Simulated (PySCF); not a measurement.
## One change to the structure, seen by NMR

Starting compound: `C=CC(=C)C(=C)CCF`, C$_{8}$H$_{11}$F.

$^{1}$H NMR (400 MHz, computed): δ 6.76 (m, 1H), 5.75 (br s, 1H), 5.65 (m, 1H), 5.51 (m, 1H), 5.49 (m, 1H), 5.45 (m, 1H), 5.19 (br s, 1H), 4.58 (m, 2H), 2.86 (m, 2H). $^{13}$C{$^{1}$H} NMR (computed): δ 157.7 (C), 149.8 (C), 147.2 (CH), 124.7 (CH2), 124.6 (CH2), 123.1 (CH2), 86.0 (CH2), 47.6 (CH2).

Computed data (PySCF 2.14): shielding tensors at PBE0/pcSseg-1 (GIAO), coordinates at the GFN2-xTB level. Non-relativistic, a single conformation, one averaged value for each set of equivalent atoms, no solvent model.

δ = σ(ref) − σ, references computed at the same level: TMS for $^{1}$H, $^{13}$C. Splittings of carbon signals by F and P are missing where no couplings were computed. Where no couplings were computed, multiplicities follow the n + 1 count of equivalent neighbours, and m marks all less simple cases (inequivalent or close neighbours, rings, F or P nearby). Shifts are as computed. Against solution values, carbons near 30 ppm lie about +3 ppm off and those near 130 ppm about +5 ppm. Of 1211 compounds with measured shifts, 218 miss one by over three times the rms of a fit or turn the order of signals round; such compounds aren't used in these exercises.

Task: What are the spectra after this edit: ring closed by a new C-C bond, giving `C=CC(=C)C1=C[C@H](F)C1`?

Result: $^{1}$H NMR (400 MHz, computed): δ 6.75 (m, 1H), 6.50 (m, 1H), 5.93 (m, 1H), 5.68 (m, 1H), 5.58 (m, 1H), 5.57 (m, 1H), 5.49 (m, 1H), 2.88 (m, 1H), 2.85 (m, 1H). $^{13}$C{$^{1}$H} NMR (computed): δ 153.9 (C), 147.7 (C), 143.6 (CH), 140.7 (CH), 126.1 (CH2), 125.9 (CH2), 86.3 (CH), 40.5 (CH2).

Task: What are the spectra after this edit: C-C bond made double, giving `C=CC(=C)C(=C)/C=C\F`?

Result: $^{1}$H NMR (400 MHz, computed): δ 6.80 (m, 1H), 6.64 (m, 1H), 5.72 (m, 1H), 5.65 (m, 1H), 5.63 (br s, 1H), 5.58 (m, 1H), 5.47 (m, 1H), 5.34 (m, 1H), 5.05 (br s, 1H). $^{13}$C{$^{1}$H} NMR (computed): δ 158.5 (CH), 156.9 (C), 149.4 (C), 146.5 (CH), 125.9 (CH2), 125.0 (CH2), 124.6 (CH2), 120.3 (CH).

Time and hardware: 3 timed runs behind this (PBE0/pcSseg-1 NMR shielding; inputs of 18 to 20 atoms) took 87 s to 1.8 min of wall time each, on one thread of Intel Xeon at 2.5 GHz. The hosts were shared, so the times are rough.
